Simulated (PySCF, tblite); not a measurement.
Isomers of C6H11S (doublet state), one GFN2-xTB conformer each. Single-point energies are computed at B3LYP/pcH-1 (PySCF, gas phase, no added dispersion term), electronic only. GFN2-xTB treats the open shell by occupation alone, and not every SCF solution was tested for stability.

```json
{"SMILES": "[H]/[C]=C(\\C)CCSC", "GFN2-xTB relative energy (kJ/mol)": "124.8"}
{"SMILES": "[CH2][C@H](C)C[C@@H]1CS1", "GFN2-xTB relative energy (kJ/mol)": "39.2"}
{"SMILES": "[CH2]C(=C)CCSC", "GFN2-xTB relative energy (kJ/mol)": "26.6"}
{"SMILES": "C=C(C)[CH]CSC", "GFN2-xTB relative energy (kJ/mol)": "0.0"}
{"SMILES": "C=C(C)C[CH]SC", "GFN2-xTB relative energy (kJ/mol)": "31.8"}
{"SMILES": "C=[C][C@@H](CC)CS", "GFN2-xTB relative energy (kJ/mol)": "98.3"}
```

Conformers: `[H]/[C:1]=[C:2](\[CH3:3])[CH2:4][CH2:5][S:6][CH3:7]` (doublet state) with C1–C2–C4–C5 93°, C2–C4–C5–S6 -179°, C4–C5–S6–C7 74°; `[CH2:1][C@H:2]([CH3:3])[CH2:4][C@@H:5]1[CH2:6][S:7]1` (doublet state) with H–C1–C2–C3 73° and -98°, C1–C2–C4–C5 -63°, C2–C4–C5–C6 -87°; `[CH2:1][C:2](=[CH2:3])[CH2:4][CH2:5][S:6][CH3:7]` (doublet state) with H–C1–C2–C3 0° and 180°, C1–C2–C4–C5 -89°, C2–C4–C5–S6 -176°, C4–C5–S6–C7 -72°; `[CH2:1]=[C:2]([CH3:3])[CH:4][CH2:5][S:6][CH3:7]` (doublet state) with C1–C2–C4–C5 -176°, C2–C4–C5–S6 111°, C4–C5–S6–C7 -64°; `[CH2:1]=[C:2]([CH3:3])[CH2:4][CH:5][S:6][CH3:7]` (doublet state) with C1–C2–C4–C5 -94°, C2–C4–C5–S6 -88°, C4–C5–S6–C7 -175°; `[CH2:1]=[C:2][C@@H:3]([CH2:4][CH3:5])[CH2:6][SH:7]` (doublet state) with C1–C2–C3–C4 -121°, C2–C3–C4–C5 57°, C2–C3–C6–S7 176°, C3–C6–S7–H -63°.

Task: What does B3LYP/pcH-1 give for the same structures?

Result: 
```
                  SMILES  B3LYP/pcH-1 E (Eh)  B3LYP/pcH-1 (kJ/mol)  GFN2-xTB (kJ/mol)  point group
           C=C(C)[CH]CSC          -633.42444                   0.0                0.0           C1
          [CH2]C(=C)CCSC          -633.41894                  14.4               26.6           C1
           C=C(C)C[CH]SC          -633.40965                  38.8               31.8           C1
[CH2][C@H](C)C[C@@H]1CS1          -633.39882                  67.3               39.2           C1
       C=[C][C@@H](CC)CS          -633.38312                 108.5               98.3           C1
       [H]/[C]=C(\C)CCSC          -633.37914                 118.9              124.8           C1
```

Both levels put the same isomer lowest; measured from each level's own lowest isomer, the values differ by up to 28.1 kJ/mol ([CH2][C@H](C)C[C@@H]1CS1: 39.2 against 67.3). Neighbours under 21 kJ/mol apart (C=C(C)[CH]CSC and [CH2]C(=C)CCSC; C=[C][C@@H](CC)CS and [H]/[C]=C(\C)CCSC) can change places with a better method, another conformer or zero-point energy.

Task: What happens when harmonic zero-point energies from GFN2-xTB frequencies are added?

Result: 
```json
{"SMILES": "C=C(C)[CH]CSC", "ZPE (kJ/mol)": "391.4", "electronic (kJ/mol)": "0.0", "with ZPE (kJ/mol)": "0.0"}
{"SMILES": "[CH2]C(=C)CCSC", "ZPE (kJ/mol)": "390.9", "electronic (kJ/mol)": "14.4", "with ZPE (kJ/mol)": "13.9"}
{"SMILES": "C=C(C)C[CH]SC", "ZPE (kJ/mol)": "391.6", "electronic (kJ/mol)": "38.8", "with ZPE (kJ/mol)": "39.0"}
{"SMILES": "[CH2][C@H](C)C[C@@H]1CS1", "ZPE (kJ/mol)": "394.6", "electronic (kJ/mol)": "67.3", "with ZPE (kJ/mol)": "70.5"}
{"SMILES": "C=[C][C@@H](CC)CS", "ZPE (kJ/mol)": "386.0", "electronic (kJ/mol)": "108.5", "with ZPE (kJ/mol)": "103.0"}
{"SMILES": "[H]/[C]=C(\\C)CCSC", "ZPE (kJ/mol)": "390.8", "electronic (kJ/mol)": "118.9", "with ZPE (kJ/mol)": "118.3"}
```

The zero-point energies span 8.6 kJ/mol. The order is unchanged.

Wall-clock times with 18 atoms in the input: PySCF (6 runs), 98 s to 3.3 min each. They ran on one thread of various Arm Neoverse and Intel Xeon processors. The hosts were shared, so the times are rough.
